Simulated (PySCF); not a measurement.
Electrostatic solvation of a mixed set.

Computed with PySCF at PBE0/pcSseg-1, non-relativistic, each on one gas-phase PBE0-D3(BJ)/def2-SVP geometry that isn't relaxed in the solvent. The solvent is an IEF-PCM continuum (cavity from Bondi-type radii × 1.2). Specific hydrogen bonds and non-electrostatic terms are outside this model.

Question: Order them by E(solvent) − E(gas) in chloroform (ε = 4.711), most negative first (kcal/mol).
A. `[BH3-]/C=C/C`
B. `[CH3:1][n:2]1[n:3][c:4]([OH:5])[cH:6][cH:7][c:8]1=[O:9]` with N3–C4–O5–H 0°
C. `[BH3-]/C=C\C`
D. tetrahydroborate (`[BH4-]`)
E. `[OH:1][B:2]([OH:3])[B:4]1[CH2:5][CH2:6][CH2:7][CH2:8][CH2:9]1` with H–O1–B2–O3 0°, O1–B2–O3–H 1°, B2–B4–C5–C6 -166°, B4–C5–C6–C7 -39°, C5–C6–C7–C8 59°, C6–C7–C8–C9 -59°
F. `[CH2:1]=[CH:2][BH2-:3][CH3:4]` (charge -1) with C1–C2–B3–C4 -125°
G. `C1=C[NH+]=CN1`
H. `C1=CCC=CC1` (1,4-cyclohexadiene)

Answer: D (-51.6), G (-49.5), A (-46.0), C (-45.4), F (-44.0), B (-6.9), E (-5.9), H (-1.6).

```tsv
SMILES	charge	ΔE (kcal/mol)	polarisation term (kcal/mol)	HOMO shift (eV)	dipole gas (D)	dipole solvent (D)	atoms
[BH4-]	-1	-51.6	-51.7	-4.55	–	–	5
c1c[nH+]c[nH]1	1	-49.5	-49.7	+3.87	–	–	10
[BH3-]/C=C/C	-1	-46.0	-47.4	-3.67	–	–	12
[BH3-]/C=C\C	-1	-45.4	-46.5	-3.67	–	–	12
C=C[BH2-]C	-1	-44.0	-44.7	-3.69	–	–	12
Cn1nc(O)ccc1=O	0	-6.9	-7.6	-0.02	2.87	3.58	15
OB(O)B1CCCCC1	0	-5.9	-6.4	+0.02	2.56	2.95	21
C1=CCC=CC1	0	-1.6	-1.7	+0.01	0.00	0.00	14
```

The ions come first: each gains 44.0 kcal/mol or more, the neutral species gain 6.9 at most. The polarisation term is half the interaction of the solute with the induced surface charges. No dipole is given for ions, as it depends on the origin.

Run times: 16 timed runs behind this (PBE0/pcSseg-1 NMR shielding; inputs of 5 to 21 atoms) took 0.88 s to 2.6 min of wall time each (median 14 s), on one thread of various Arm Neoverse and Intel Xeon processors (where recorded). Some hosts were shared, so the times are rough.
